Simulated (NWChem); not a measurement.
Molecule: AlH₃O₂Cl₂; SMILES of its parts O.[OH][Al]([Cl])[Cl]

```xyz
8

Al    -0.1956     0.0466     0.1849
Cl     0.7891     1.8923    -0.0755
Cl     1.0323    -1.6872     0.0946
O     -1.6298    -0.0163     1.1312
H     -1.7503     0.3394     2.0118
O     -1.2984    -0.3358    -1.3825
H     -2.1721    -0.4200    -0.9586
H     -1.0735    -1.1943    -1.7718
```
Atoms are numbered in this order, from 1.

Computed with NWChem. Pople sets run with spherical d functions. Coordinates come from a PBE0/def2-SVP optimisation.

Task: Taking Hartree-Fock/6-311++G** as the yardstick, which of these has the fewest basis functions while keeping “dipole (D)” within 0.05 D of it: Hartree-Fock/6-31+G*; Hartree-Fock/3-21G; Hartree-Fock/6-31G*; Hartree-Fock/6-311G**; Hartree-Fock/STO-3G?

Result: none of them.
| level | basis functions | dipole (D) |
|---|---|---|
| Hartree-Fock/STO-3G | 40 | 5.65 |
| Hartree-Fock/3-21G | 63 | 5.32 |
| Hartree-Fock/6-31G* | 88 | 4.60 |
| Hartree-Fock/6-31+G* | 108 | 4.43 |
| Hartree-Fock/6-311G** | 132 | 4.63 |
| Hartree-Fock/6-311++G** | 155 | 4.35 |

The yardstick is one finite set, not the basis-set limit.
